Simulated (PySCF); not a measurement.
## Electron correlation in Po⁶⁶⁺ (polonium, charge +66)

Starting occupation: [Ar]. Computed with PySCF 2.14 in an even-tempered Gaussian basis (17 s from 7.9 bohr⁻², ratio 2.6; 15 p from 10 bohr⁻², ratio 2.6; 5 d from 11 bohr⁻², ratio 2.8; 3 f from 160 bohr⁻², ratio 2.8), with X2C-1e with screened-nucleus spin-orbit coupling, Gaussian nucleus. Frozen: [Ne]; 8 electrons correlated; the 64 highest virtual spinors left out.

MP2 pair energies summed by pair of shells (mhartree):

```tsv
pair	energy	share (%)
3p3/2-3p3/2	-206.77	44.5
3p1/2-3p3/2	-161.89	34.8
3p1/2-3p1/2	-40.08	8.6
3p3/2-3s1/2	-25.79	5.6
3s1/2-3s1/2	-15.13	3.3
3p1/2-3s1/2	-14.88	3.2
```

Total MP2 correlation energy: -464.54 mhartree.

The virtual space was cut to 54 spinors, which keep -449.01 of the -464.54 mhartree of MP2 correlation.

```tsv
level	correlation energy (mhartree)
CCSD	-485.81
(T)	-1.17
CCSD(T)	-486.98
```

Diagnostics: T1 = 0.00012, largest double amplitude 0.030.

Cost of the coupled-cluster step: about 24 core-seconds, for 8 occupied and 54 virtual spinors.

Iterations:

```
Init t2, MP2 energy = -0.449011076957544
CCSD nocc = 8, nmo = 62
Init t2, MP2 energy = -0.449011076957544
Init E_corr(GCCSD) = -0.449011076957544
cycle = 1  E_corr(GCCSD) = -0.480748705958038  dE = -0.031737629  norm(t1,t2) = 0.00956441
cycle = 2  E_corr(GCCSD) = -0.484885440663437  dE = -0.00413673471  norm(t1,t2) = 0.00200769
cycle = 3  E_corr(GCCSD) = -0.485848466100236  dE = -0.000963025437  norm(t1,t2) = 0.000570814
cycle = 4  E_corr(GCCSD) = -0.485805590205675  dE = 4.28758946e-05  norm(t1,t2) = 5.98523e-05
cycle = 5  E_corr(GCCSD) = -0.485807567132627  dE = -1.97692695e-06  norm(t1,t2) = 4.91953e-06
cycle = 6  E_corr(GCCSD) = -0.485807441100413  dE = 1.26032213e-07  norm(t1,t2) = 4.56929e-07
cycle = 7  E_corr(GCCSD) = -0.485807442963936  dE = -1.86352306e-09  norm(t1,t2) = 1.90776e-08
GCCSD converged
E(GCCSD) = -17276.63022575511  E_corr = -0.4858074429639362
```

The coupled-cluster values are those of the cut space; adding the MP2 remainder, -15.53 mhartree, estimates the full space.

At this charge the one-electron X2C treatment keeps the bare 1/r₁₂, with no two-electron picture change or Breit term. The effect here is smaller than on the frozen 1s shell.
